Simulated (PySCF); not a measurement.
## Functional benchmark on one molecule

Molecule: SMILES C=Cc1ccccn1, C7H7N.

Atoms are numbered as in `[CH2:1]=[CH:2][c:3]1[cH:4][cH:5][cH:6][cH:7][n:8]1` (H(Xn): hydrogen on atom n). Ha(C1) is cis to C3; Hb(C1) is trans to C3.

Geometry PBE0-D3(BJ)/def2-SVP throughout; GIAO in PySCF 2.14, gas phase, one conformer, non-relativistic; equivalent atoms averaged; basis pcSseg-1.

Reference values (estimated from measurements, as parent shift plus tabulated substituent increments; solution, not stated per compound (mostly CDCl3 or CCl4); Pretsch, Buehlmann, Badertscher, Structure Determination of Organic Compounds, 4th ed. (2009)): δ(C3) = 155.7 ppm, δ(C4) = 122.4 ppm, δ(C5) = 137.0 ppm, δ(C6) = 121.2 ppm, δ(C7) = 149.5 ppm, δ(H(C4)) = 7.18 ppm, δ(H(C5)) = 7.48 ppm, δ(H(C6)) = 7.02 ppm. Computed shifts are taken against TMS, calculated as an isolated molecule at each level.

**Question.** How do the functionals BLYP, BP86, OPBE, B97-D, B3LYP, PBE0, B97-2, BHandHLYP perform against the reference? Times are CPU seconds on shared hosts with different chips, so compare them loosely.

**Answer.** 
```csv
functional,kind,C3,C4,C5,C6,C7,H(C4),H(C5),H(C6),mean abs. error C,mean abs. error H,core-s
BLYP,GGA,158.2,126.9,139.2,125.7,153.4,6.71,7.37,6.75,3.5,0.28,23
BP86,GGA,156.8,126.2,138.6,125.0,152.6,6.82,7.49,6.87,2.7,0.17,44
OPBE,GGA,149.6,121.1,132.9,119.8,146.5,6.92,7.60,6.97,3.2,0.14,22
B97-D,GGA,152.7,122.1,134.5,120.9,148.4,6.73,7.40,6.77,1.4,0.26,23
B3LYP,global hybrid,160.8,128.3,142.2,127.4,155.7,6.83,7.51,6.89,5.7,0.17,15
PBE0,global hybrid,159.5,127.8,141.9,126.9,155.2,6.97,7.66,7.03,5.1,0.13,20
B97-2,global hybrid,156.3,124.8,138.7,123.9,152.0,6.89,7.58,6.95,2.0,0.15,17
BHandHLYP,global hybrid,163.5,128.8,145.5,128.3,158.0,6.94,7.67,7.00,7.7,0.15,30
```

For ¹³C the closest is B97-D (1.4 ppm) and the furthest BHandHLYP (7.7 ppm).

For ¹H the closest is PBE0 (0.13 ppm, with OPBE, BHandHLYP, B97-2 practically level) and the furthest BLYP (0.28 ppm). One molecule is a small sample, and vibrational and solvent effects are absent from the calculation.
